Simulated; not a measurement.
Reactions of `FB([SiH3])C[SiH3]`.

Gas-phase electronic energies from the program, PBE0-D4/def2-TZVP geometries. CBS: MP2 limit from def2 TZ/QZ plus the TZ coupled-cluster correction, frozen cores. This one scheme is used for every species, atoms too. Functionals use def2-TZVPP. B3LYP here is the variant with VWN-RPA as its local correlation; programs differ in this. No spin–orbit coupling; open shells (•) take unrestricted orbitals. Spin–orbit coupling would lower the free atoms: a little for B, C, F, Si. Elements past krypton have def2 core potentials. Bonds to In, Sb are less sure, by a few kJ/mol each and by 10 to 20 or more in all where they break to atoms, as the def2 sets lack core-valence functions. Each species was taken in one conformer, which may not be the lowest. Close contacts that the SMILES don't draw, and that count in the energies: Cl···Al 2.53 Å in `[AlH2][SiH2][SiH2]Cl`; H···Al 2.01 Å in `[AlH2][SiH2][SiH2][SiH3]`.

| reaction | CCSD(T)/CBS(def2) (kcal/mol) |
| --- | --- |
| `FB([SiH3])C[SiH3]` + `[OH][In]([OH])[OH]` → `FBC[SiH3]` + `[OH][In]([OH])[O][SiH3]` | ? |
| `FB([SiH3])C[SiH3]` → `BC([SiH3])[SiH2]F` | -7.4 |
| `FB([SiH3])C[SiH3]` → `FBC[SiH3]` + `[SiH2]` | 50.5 |
| `FB([SiH3])C[SiH3]` → B• + C• + F• + 8 H• + 2 Si• | 1068.9 |
| `FB([SiH3])C[SiH3]` + `[OH][SbH2]` → `[SiH3]C[O][SbH2]` + `FB[SiH3]` | 34.1 |
| `FB([SiH3])C[SiH3]` + H₂ → `FB[SiH3]` + `C[SiH3]` | 1.8 |
| `FB([SiH3])C[SiH3]` + NH₃ → `NB(F)[SiH3]` + `C[SiH3]` | -26.9 |
| `FB([SiH3])C[SiH3]` + `[AlH2][SiH2][SiH2]Cl` → `FB(Cl)C[SiH3]` + `[AlH2][SiH2][SiH2][SiH3]` | -5.7 |
| `FB([SiH3])C[SiH3]` → `B[Si](C)(F)[SiH3]` | ? |
| `FB([SiH3])C[SiH3]` + CH₃NH₂ → `CNB(F)[SiH3]` + `C[SiH3]` | ? |

Question: Fill in the missing values. (Best estimate.)

Answer: Computed: `FB([SiH3])C[SiH3]` + `[OH][In]([OH])[OH]` → `FBC[SiH3]` + `[OH][In]([OH])[O][SiH3]`: -30.0 kcal/mol; `FB([SiH3])C[SiH3]` → `B[Si](C)(F)[SiH3]`: +8.2 kcal/mol; `FB([SiH3])C[SiH3]` + CH₃NH₂ → `CNB(F)[SiH3]` + `C[SiH3]`: -29.2 kcal/mol.

Largest T1 diagnostic: 0.017, for `[OH][In]([OH])[OH]`.

Wall times of runs on species here (2 to 13 atoms): PBE0-D4/def2-TZVPP single point (19 runs), 0.05 to 5.5 s each on 2 to 4 threads; PBE0-D4/def2-TZVP relaxation (19 runs), 0.15 s to 2.2 min each on 2 to 4 threads; CCSD(T)/def2-TZVPP single point (19 runs), 0.1 s to 6.7 min each on 2 to 4 threads, plus one NVIDIA H100 GPU for one of the runs; PBE0-D4/def2-TZVP vibrational analysis (16 runs), 0.15 s to 4.6 min each on 2 to 4 threads. They ran on various AMD EPYC and Arm Neoverse processors (where recorded). Some hosts and some GPUs were shared, and the program was a development build.
